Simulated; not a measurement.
The cluster V₂C₂⁺. Total charge 1; doublet. Geometry PBE0-D4/def2-SVP.

```xyz
4

V    -0.809    0.598   -1.606
V     0.765   -0.566    1.521
C     0.444    0.514    0.028
C    -0.400   -0.546    0.058
```

At PBE-D4/def2-TZVP, PBE0-D4/def2-TZVP the relaxed charge 1 doublet is spin-contaminated (final ⟨S²⟩ up to 3.18, 0.75 for a pure state). The structure comes from a short search, and lower isomers may exist.

(1) Estimate the α-spin orbital energies around the gap (eV) with PBE-D4/def2-TZVP, PBE0-D4/def2-TZVP.

Results:

(1) 
```csv
orbital,PBE-D4/def2-TZVP,PBE0-D4/def2-TZVP
HOMO−5,-12.33,-13.29
HOMO−4,-10.96,-11.82
HOMO−3,-10.01,-10.46
HOMO−2,-8.78,-10.39
HOMO−1,-8.64,-10.27
HOMO,-8.53,-10.01
LUMO,-8.36,-6.78
LUMO+1,-7.46,-6.01
LUMO+2,-7.24,-5.84
LUMO+3,-7.00,-5.49
LUMO+4,-6.99,-5.22
LUMO+5,-6.73,-5.13
β HOMO,-8.97,-10.67
β LUMO,-8.06,-6.48
```

Timing: of two timed runs behind this (inputs of 4 atoms), the shorter needed 7.5 s of wall time and the longer 14 s, on 4 threads of Arm Neoverse V1. The hosts were shared with other jobs. The program was a development build.
